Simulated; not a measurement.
Reactions of C$_{5}$H$_{12}$O, SMILES `CC(C)C(C)O`.

Isolated molecules relaxed with PBE0-D4/def2-TZVP; ΔE leaves out vibrations. CCSD(T)/CBS adds triple-zeta CCSD(T) − MP2 to the extrapolated MP2 energy (def2 sets, frozen cores). This one scheme is used for every species. DFT in def2-TZVPP. B3LYP here is the variant with VWN-RPA as its local correlation; programs differ in this. Elements past krypton have def2 core potentials. For Ga, Mg, Sn outer-core shells are correlated without core-valence functions, which leaves a few kJ/mol of doubt a bond. Scalar relativity is left out up to krypton. Each species was taken in one conformer, which may not be the lowest.

```json
{"reaction": "`CC(C)C(C)O` + `C=C(C)CC` → `C=C(C)C(C)C` + `CCC(C)O`", "B3LYP-D4 (kcal/mol)": "-0.2", "HF/CBS(def2) (kcal/mol)": "-0.1"}
{"reaction": "`CC(C)C(C)O` + `N=CCl` → `C/N=C/Cl` + `CCC(C)O`", "B3LYP-D4 (kcal/mol)": "3.3", "HF/CBS(def2) (kcal/mol)": "2.1"}
{"reaction": "`CC(C)C(C)O` + `CC(C)C` → `CC(C)C(C)(C)C` + `CCO`", "B3LYP-D4 (kcal/mol)": "4.5", "HF/CBS(def2) (kcal/mol)": "7.8"}
{"reaction": "`CC(C)C(C)O` + `[CH3][Al]([OH])[F]` → `CC(C)[O][Al]([CH3])[F]` + `CCO`", "B3LYP-D4 (kcal/mol)": "9.0", "HF/CBS(def2) (kcal/mol)": "6.6"}
{"reaction": "`CC(C)C(C)O` + `C[O][SnH]([SH])[Cl]` → `C[O][SnH]([Cl])[S]C` + `CC(C)CO`", "B3LYP-D4 (kcal/mol)": "5.3", "HF/CBS(def2) (kcal/mol)": "6.0"}
{"reaction": "`CC(C)C(C)O` + `[OH][Mg][OH]` → `C[O][Mg][OH]` + `CCC(C)O`", "B3LYP-D4 (kcal/mol)": "12.3", "HF/CBS(def2) (kcal/mol)": "9.1"}
{"reaction": "`CC(C)C(C)O` + H₂ → `CCC(C)C` + H₂O", "B3LYP-D4 (kcal/mol)": "-21.1", "HF/CBS(def2) (kcal/mol)": "-24.8"}
{"reaction": "`CC(C)C(C)O` + `N#CO` → `COC#N` + `CC(C)CO`", "B3LYP-D4 (kcal/mol)": "10.3", "HF/CBS(def2) (kcal/mol)": "7.5"}
{"reaction": "`CC(C)C(C)O` + `[OH][Ga]([OH])[Cl]` → `C[O][Ga]([OH])[Cl]` + `CCC(C)O`", "B3LYP-D4 (kcal/mol)": "12.6", "HF/CBS(def2) (kcal/mol)": "10.9"}
{"reaction": "`CC(C)C(C)O` + `N[SiH3]` → `CC(O)N[SiH3]` + `CCC`", "B3LYP-D4 (kcal/mol)": "0.8", "HF/CBS(def2) (kcal/mol)": "-0.5"}
```

(1) Give the CCSD(T)/CBS values in the same order. (Estimate.)

Largest T1 diagnostic: 0.014, for `N#CO`.

## Answers

(1) The program gave: -0.1, 5.2, 3.8, 12.8, 6.6, 15.1, -22.2, 12.7, 15.5, 3.3 kcal/mol.

Wall times of runs on species here (2 to 23 atoms): PBE0-D4/def2-TZVPP single point (26 runs), 0.05 to 31 s each on 2 to 4 threads, plus one NVIDIA H100 GPU for 6 of the runs; B3LYP-D4/def2-TZVPP single point (26 runs), 0.1 to 16 s each on 2 to 4 threads, plus one NVIDIA H100 GPU for 6 of the runs; CCSD(T)/def2-TZVPP single point (26 runs), 0.1 s to 15 min each on 2 to 4 threads, plus one NVIDIA H100 GPU for 8 of the runs; PBE0-D4/def2-TZVP vibrational analysis (17 runs), 0.15 s to 3.6 min each on 2 to 4 threads. They ran on various AMD EPYC, Arm Neoverse and Intel Xeon processors (where recorded). Some hosts and some GPUs were shared, so the times are rough. The program was a development build.
